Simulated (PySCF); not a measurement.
These 2 structures share the formula C5H10BNO. Level of theory: PySCF 2.14.0, PBE0-D3(BJ)/def2-SVP geometry optimisation, gas phase. Energies are electronic, without zero-point or thermal terms, for one conformer each. No frequencies were run at this level. Point groups hold within 0.08 Å.

Question: Order them by energy at this level, lowest first, and give relative energies in kJ/mol.
A. `CCB(CC)N=C=O` (BEt2(NCO))
B. `[CH3:1][C:2]#[C:3][B:4]([NH2:5])[O:6][CH2:7][CH3:8]` with C3–B4–O6–C7 -3°, B4–O6–C7–C8 -88°

Answer: A (0.0), B (36.5).

```json
{"SMILES": "CCB(CC)N=C=O", "E (Eh)": "-350.77958", "E rel (kJ/mol)": "0.0", "dipole (D)": "2.08", "point group": "near C2", "A, B, C (MHz)": "2140, 1301, 880.0"}
{"SMILES": "CC#CB(N)OCC", "E (Eh)": "-350.76569", "E rel (kJ/mol)": "36.5", "dipole (D)": "1.37", "point group": "C1", "A, B, C (MHz)": "2320, 1294, 892.1"}
```

Question: How do the relative energies change in single points at PBE0/def2-SVPD (no added dispersion term) on the same geometries?

Answer: 
```tsv
SMILES	PBE0-D3(BJ)/def2-SVP (kJ/mol)	PBE0/def2-SVPD (kJ/mol)	shift
CCB(CC)N=C=O	0.0	0.0	0.0
CC#CB(N)OCC	36.5	25.0	-11.5
```

Each column counts from its own lowest isomer. The order is unchanged; the largest shift is 11.5 kJ/mol.

Wall time of the runs with 18 atoms in the input: TDDFT PBE0/def2-SVPD (2 runs), 57 to 81 s each; PBE0-D3(BJ)/def2-SVP geometry optimisation (2 runs), 80 s to 2.2 min each. They ran on one thread of Arm Neoverse V1 or Intel Xeon Platinum 8488C. This isn't a like-for-like benchmark. The hosts were shared with other jobs, which can slow a run.
